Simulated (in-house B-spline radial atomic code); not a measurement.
**PBE0 excitations of Po⁴⁺**

Method: PBE0. Computed with an all-electron radial atomic-structure program (B-spline basis): linear response of the closed shell [Xe] 4f14 5d10 6s2 with the functional's adiabatic kernel; scalar-relativistic (spin-free one-electron X2C), finite nucleus, no spin-orbit coupling, no double excitations, S, P, D and F terms only; shells from n = 4 respond. Only terms of natural parity with L up to 3 were computed.

Spin-orbit coupling is strong here, so these LS terms don't match observed levels.

Command:
```bash
python run_td.py task.json out
```
Settings (radii: box in bohr, nucleus in fm):
```
Z                        84
electrons                80
configuration            [Xe] 4f14 5d10 6s2
hamiltonian              x2c
method                   pbe0
box_radius               19.1
rms_radius               5.5628
intervals                70
```

Time taken, with all properties: 3.5 s on 1 thread of Intel(R) Xeon(R) Platinum 8488C (Sapphire Rapids), with other jobs on the host.

The lowest states, in the order of their Tamm-Dancoff energies; the method's threshold (minus the highest occupied level) is 54.82 eV. Labels give the largest channel, * marks a mixed state, and oscillator strengths are full-response dipole values. Semilocal kernels can invert the small singlet-triplet splittings of Rydberg terms. Energies in eV:

| state | full response | Tamm-Dancoff | oscillator strength |
| --- | --- | --- | --- |
| 6s → 6p 3P | ? | ? | - |
| 6s → 6p 1P | 16.039 | 16.473 | 1.66 |
| 6s → 6d 3D | 29.094 | 29.105 | - |
| 6s → 6d 1D | 29.733 | 29.749 | - |
| 6s → 7s 3S | 30.11 | 30.12 | - |
| 6s → 7s 1S | 30.81 | 30.85 | - |
| 6s → 5f 3F | 32.03 | 32.09 | - |
| 6s → 5f 1F | ? | ? | - |
| 5d → 6p 3P | 33.88 | 33.93 | - |
| 5d → 6p 3F | 34.36 | 34.38 | - |

Q: Where does 6s → 5f 1F lie?

A: At 33.14 eV in full response, 33.15 eV in Tamm-Dancoff.

Q: Where does 6s → 6p 3P lie?

A: At 12.836 eV in full response, 12.945 eV in Tamm-Dancoff.

Q: How large is the singlet-triplet splitting of 6s → 6p (P terms) in Tamm-Dancoff?

A: 3.53 eV, from the unrounded values.

Q: What polarisabilities and dispersion coefficient does the method give?

A: Dipole 7.532 bohr³, quadrupole 16.66 bohr⁵, C6 41.4 hartree·bohr⁶ for two such species.
